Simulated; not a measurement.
Relaxation of H8O3Si3 (intended: SMILES O[Si](O)([SiH3])O[SiH3]; torsions set: Si4-Si2-O5-Si6 = 180 deg, H7-O1-Si2-Si4 = -60 deg, Si4-Si2-O3-H8 = -120 deg). Method: PBE0/def2-TZVP, restricted as run.

Input:
```yaml
crystal:
  periodic: [false, false, false]
  atoms:
    - { symbol: O, position_ang: [-0.8047, -0.3456, -1.6155] }
    - { symbol: Si, position_ang: [0.1177, 0.2263, -0.2855] }
    - { symbol: O, position_ang: [-0.6059, 1.672, 0.3004] }
    - { symbol: Si, position_ang: [2.1923, 0.661, -1.0151] }
    - { symbol: O, position_ang: [0.1347, -0.9967, 0.9349] }
    - { symbol: Si, position_ang: [-1.4913, -1.2689, 1.4382] }
    - { symbol: H, position_ang: [-0.7832, 0.3944, -2.2733] }
    - { symbol: H, position_ang: [-0.8111, 1.4835, 1.2506] }
    - { symbol: H, position_ang: [2.826, -0.5917, -1.4515] }
    - { symbol: H, position_ang: [2.1194, 1.5957, -2.1476] }
    - { symbol: H, position_ang: [2.9863, 1.269, 0.0622] }
    - { symbol: H, position_ang: [-1.4981, -2.302, 2.484] }
    - { symbol: H, position_ang: [-2.3073, -1.7528, 0.3136] }
    - { symbol: H, position_ang: [-2.0749, -0.0441, 2.0047] }
basis:
  gaussian: { orbitals: def2-TZVP }
hamiltonian:
  xc: pbe0
magnetization:
  spin_polarized: false
relax:
  f_tol: 0.004
  max_steps: 150
  escape_saddle: false
```

Output:

```
[...]
relax step  32: F+E_penalty+E_count = -29896.30697490 eV  Δ(F+E_penalty+E_count) = -1.006e-4 eV  max|allowed force component| = 3.741e-2 eV/Å  Δτ_max = 0.0334 Å  (31 SCF iters, accepted)
these checks for a lower state are left out or cut short: starts, cluster_reference, orbital_swaps, neighbouring_geometries, increment
integrals: 0.24 GiB planned
1609 factors; their error is unknown
mean field: 1.87 GiB planned
mean field -29896.30707428 eV, -1098.6690205351 hartree, gradient 1.0e-5 eV, S^2 0.000000; 0 other end points of the search recorded, 0 dependent functions left out
the calculation of the forces begins
reference -29896.30711644 eV, -1098.6690220843 hartree; 37, 37 occupied and 215, 215 virtual orbitals, 1609 factors
relax step  33: F+E_penalty+E_count = -29896.30707428 eV  Δ(F+E_penalty+E_count) = -9.938e-5 eV  max|allowed force component| = 2.710e-2 eV/Å  Δτ_max = 0.0133 Å  (32 SCF iters, accepted)
these checks for a lower state are left out or cut short: starts, cluster_reference, orbital_swaps, neighbouring_geometries, increment
integrals: 0.24 GiB planned
1609 factors; their error is unknown
mean field: 1.87 GiB planned
mean field -29896.30723384 eV, -1098.6690263987 hartree, gradient 1.0e-5 eV, S^2 0.000000; 0 other end points of the search recorded, 0 dependent functions left out
the calculation of the forces begins
reference -29896.30727600 eV, -1098.6690279479 hartree; 37, 37 occupied and 215, 215 virtual orbitals, 1609 factors
relax step  34: F+E_penalty+E_count = -29896.30723384 eV  Δ(F+E_penalty+E_count) = -1.596e-4 eV  max|allowed force component| = 1.170e-2 eV/Å  Δτ_max = 0.0346 Å  (31 SCF iters, accepted)
these checks for a lower state are left out or cut short: starts, cluster_reference, orbital_swaps, neighbouring_geometries, increment
integrals: 0.24 GiB planned
1609 factors; their error is unknown
mean field: 1.87 GiB planned
mean field evaluation 256: about -29896.3073 eV, gradient 3.4e-3 eV
mean field -29896.30729478 eV, -1098.6690286382 hartree, gradient 1.0e-5 eV, S^2 0.000000; 0 other end points of the search recorded, 0 dependent functions left out
the calculation of the forces begins
reference -29896.30733693 eV, -1098.6690301871 hartree; 37, 37 occupied and 215, 215 virtual orbitals, 1609 factors
relax step  35: F+E_penalty+E_count = -29896.30729478 eV  Δ(F+E_penalty+E_count) = -6.094e-5 eV  max|allowed force component| = 8.294e-3 eV/Å  Δτ_max = 0.0380 Å  (31 SCF iters, accepted)
these checks for a lower state are left out or cut short: starts, cluster_reference, orbital_swaps, neighbouring_geometries, increment
integrals: 0.24 GiB planned
1609 factors; their error is unknown
mean field: 1.87 GiB planned
mean field -29896.30730684 eV, -1098.6690290816 hartree, gradient 1.0e-5 eV, S^2 0.000000; 0 other end points of the search recorded, 0 dependent functions left out
the calculation of the forces begins
reference -29896.30734896 eV, -1098.6690306293 hartree; 37, 37 occupied and 215, 215 virtual orbitals, 1609 factors
relax step  36: F+E_penalty+E_count = -29896.30730684 eV  Δ(F+E_penalty+E_count) = -1.207e-5 eV  max|allowed force component| = 1.347e-2 eV/Å  Δτ_max = 0.0382 Å  (31 SCF iters, accepted)
these checks for a lower state are left out or cut short: starts, cluster_reference, orbital_swaps, neighbouring_geometries, increment
integrals: 0.24 GiB planned
1609 factors; their error is unknown
mean field: 1.87 GiB planned
mean field -29896.30732996 eV, -1098.6690299311 hartree, gradient 1.9e-5 eV, S^2 0.000000; 0 other end points of the search recorded, 0 dependent functions left out
the calculation of the forces begins
reference -29896.30737207 eV, -1098.6690314788 hartree; 37, 37 occupied and 215, 215 virtual orbitals, 1609 factors
relax step  37: F+E_penalty+E_count = -29896.30732996 eV  Δ(F+E_penalty+E_count) = -2.311e-5 eV  max|allowed force component| = 8.731e-3 eV/Å  Δτ_max = 0.0034 Å  (23 SCF iters, accepted)
these checks for a lower state are left out or cut short: starts, cluster_reference, orbital_swaps, neighbouring_geometries, increment
integrals: 0.24 GiB planned
1609 factors; their error is unknown
mean field: 1.87 GiB planned
mean field -29896.30734138 eV, -1098.6690303509 hartree, gradient 6.1e-6 eV, S^2 0.000000; 0 other end points of the search recorded, 0 dependent functions left out
the calculation of the forces begins
reference -29896.30738350 eV, -1098.6690318987 hartree; 37, 37 occupied and 215, 215 virtual orbitals, 1609 factors
relax step  38: F+E_penalty+E_count = -29896.30734138 eV  Δ(F+E_penalty+E_count) = -1.142e-5 eV  max|allowed force component| = 6.450e-3 eV/Å  Δτ_max = 0.0019 Å  (23 SCF iters, accepted)
these checks for a lower state are left out or cut short: starts, cluster_reference, orbital_swaps, neighbouring_geometries, increment
integrals: 0.24 GiB planned
1609 factors; their error is unknown
mean field: 1.87 GiB planned
mean field -29896.30735049 eV, -1098.6690306857 hartree, gradient 1.3e-5 eV, S^2 0.000000; 0 other end points of the search recorded, 0 dependent functions left out
the calculation of the forces begins
reference -29896.30739260 eV, -1098.6690322331 hartree; 37, 37 occupied and 215, 215 virtual orbitals, 1609 factors
relax step  39: F+E_penalty+E_count = -29896.30735049 eV  Δ(F+E_penalty+E_count) = -9.112e-6 eV  max|allowed force component| = 4.025e-3 eV/Å  Δτ_max = 0.0069 Å  (23 SCF iters, accepted)
these checks for a lower state are left out or cut short: starts, cluster_reference, orbital_swaps, neighbouring_geometries, increment
integrals: 0.24 GiB planned
1609 factors; their error is unknown
mean field: 1.87 GiB planned
mean field evaluation 288: about -29896.3074 eV, gradient 3.4e-3 eV
mean field -29896.30735819 eV, -1098.6690309685 hartree, gradient 1.0e-5 eV, S^2 0.000000; 0 other end points of the search recorded, 0 dependent functions left out
the calculation of the forces begins
reference -29896.30740027 eV, -1098.6690325151 hartree; 37, 37 occupied and 215, 215 virtual orbitals, 1609 factors
relax step  40: F+E_penalty+E_count = -29896.30735819 eV  Δ(F+E_penalty+E_count) = -7.695e-6 eV  max|allowed force component| = 2.970e-3 eV/Å  Δτ_max = 0.0165 Å  (31 SCF iters, accepted)
these checks for a lower state are left out or cut short: starts, cluster_reference, orbital_swaps, neighbouring_geometries, increment
integrals: 0.24 GiB planned
1609 factors; their error is unknown
mean field: 1.87 GiB planned
mean field -29896.30736016 eV, -1098.6690310409 hartree, gradient 7.8e-6 eV, S^2 0.000000; 0 other end points of the search recorded, 0 dependent functions left out
the calculation of the forces begins
reference -29896.30740224 eV, -1098.6690325872 hartree; 37, 37 occupied and 215, 215 virtual orbitals, 1609 factors
relax step  41: F+E_penalty+E_count = -29896.30736016 eV  Δ(F+E_penalty+E_count) = -1.970e-6 eV  max|allowed force component| = 2.247e-3 eV/Å  Δτ_max = 0.0047 Å  (23 SCF iters, accepted)
integrals: 0.24 GiB planned
1609 factors; their error is unknown
mean field: 1.87 GiB planned
mean field -29896.30736016 eV, -1098.6690310409 hartree, gradient 9.3e-6 eV, S^2 0.000000; 1 other end points of the search recorded, 0 dependent functions left out
the calculation of the forces begins
reference -29896.30740224 eV, -1098.6690325872 hartree; 37, 37 occupied and 215, 215 virtual orbitals, 1609 factors
Total energy: -29896.30740224 eV, -1098.6690325872 hartree
Atom 0 at    -1.186455     0.330021    -1.379044 Å, force    -0.000333     0.000976    -0.002247 eV/Å
Atom 1 at    -0.067389     0.702641    -0.231356 Å, force     0.000828    -0.001338    -0.000083 eV/Å
Atom 2 at    -0.123859     2.281242     0.197429 Å, force     0.001433     0.000097     0.001426 eV/Å
Atom 3 at     2.125325     0.326340    -0.949575 Å, force     0.000872    -0.000228     0.000133 eV/Å
Atom 4 at    -0.463667    -0.246430     1.029629 Å, force    -0.000269    -0.000037    -0.001129 eV/Å
Atom 5 at    -1.316664    -1.583258     1.452305 Å, force     0.000069     0.001358     0.000861 eV/Å
Atom 6 at    -1.171940     0.833501    -2.194407 Å, force    -0.000771    -0.000832     0.000537 eV/Å
Atom 7 at    -0.909149     2.603479     0.645421 Å, force    -0.001501     0.000912    -0.000079 eV/Å
Atom 8 at     2.310977    -1.117043    -1.261340 Å, force    -0.000579     0.000060     0.000156 eV/Å
Atom 9 at     2.401376     1.107516    -2.187076 Å, force    -0.000336     0.000058     0.000114 eV/Å
Atom 10 at     3.108254     0.721198     0.093350 Å, force    -0.000013     0.000051     0.000151 eV/Å
Atom 11 at    -0.897439    -1.969128     2.821855 Å, force     0.000099    -0.000420     0.000471 eV/Å
Atom 12 at    -1.037092    -2.700539     0.514766 Å, force     0.000025    -0.000356    -0.000256 eV/Å
Atom 13 at    -2.772379    -1.289440     1.448145 Å, force     0.000475    -0.000300    -0.000056 eV/Å
Dipole moment:    -0.228364     0.159647    -0.119274 e Å
```

Vibrations at the relaxed geometry, end of the output:

```
Atom 6 at    -1.171940     0.833501    -2.194407 Å, force    -0.000755    -0.000813     0.000555 eV/Å
Atom 7 at    -0.909149     2.603479     0.645421 Å, force    -0.001516     0.000846    -0.000153 eV/Å
Atom 8 at     2.310977    -1.117044    -1.261340 Å, force    -0.000554     0.000071     0.000177 eV/Å
Atom 9 at     2.401376     1.107517    -2.187076 Å, force    -0.000327     0.000063     0.000108 eV/Å
Atom 10 at     3.108254     0.721198     0.093350 Å, force    -0.000009     0.000064     0.000147 eV/Å
Atom 11 at    -0.897439    -1.969128     2.821855 Å, force     0.000090    -0.000423     0.000466 eV/Å
Atom 12 at    -1.037092    -2.700539     0.514766 Å, force     0.000037    -0.000348    -0.000288 eV/Å
Atom 13 at    -2.772379    -1.289440     1.448145 Å, force     0.000488    -0.000281    -0.000085 eV/Å
Dipole moment:    -0.228365     0.159648    -0.119273 e Å
Vibrations: 28.21 51.99 68.19 91.33 133.49 145.40 206.96 240.47 291.91 327.89 350.22 469.07 511.59 520.97 632.78 725.99 738.45 786.49 831.52 864.20 901.65 930.37 939.09 947.31 954.63 958.37 982.73 1114.26 2212.99 2221.86 2231.57 2231.88 2233.08 2242.10 3898.09 3923.08 cm⁻¹, zero-point energy 2.289998 eV
```

Outcome: the intended bonds are there; minimum. Bonds are judged by distance (1.2 times the sum of covalent radii, 1.32 for bridging hydrogen, 1.5 where pieces are held stiffly; atoms across a flat four-ring of two O, N, S or halogen bridges, and doubly bridged s-block atoms, are not joined).
